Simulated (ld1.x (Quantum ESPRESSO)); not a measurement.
Pseudopotential generation for zinc (Zn): TM, LDA (PZ), scalar-relativistic.

ld1.x (Quantum ESPRESSO) 7.5 input, shortened:

```
&input
   title='Zn', zed=30., rel=1, dft='PZ', iswitch=3,
   config='[Ar] 3d10 4s2 4p0'
 /
 &inputp
   pseudotype=2, tm=.true., lloc=2,
   nlcc=.true., new_core_ps=.true., rcore=1.05
 /
3
4S  1  0   2.00   0.00  1.45  1.45  0.0
4P  2  1   0.00   0.00  2.80  2.80  0.0
3D  3  2  10.00   0.00  1.30  1.30  0.0
 &test
   configts(1)='3d10 4s2 4p0'
 /
```

Results:

```json
{
 "Cutoffs needed": "160 Ry and 300 Ry (the cutoffs (Ry, on a coarse ladder) from which the occupation-weighted sum of valence levels, in a spherical-Bessel basis at the reference potential, stays within 10 and 1 mRy of its value at 400 Ry)",
 "Ghost test": "ghost states, extra bound levels that the all-electron valence spectrum of the same l lacks: s at -223.6 eV, p at -103.5 eV; a true bound ghost makes a file unfit for plane-wave use (spherical-Bessel basis up to 400 Ry, 20 bohr box)",
 "Configuration tests": "1 of 9 tests not solved or not reliable; not counted: 3d9 4s2 4p1 (solver errors, printed error -3.2 eV)"
}
```

Generation and tests took about 1.4 s on one core of a shared server CPU.
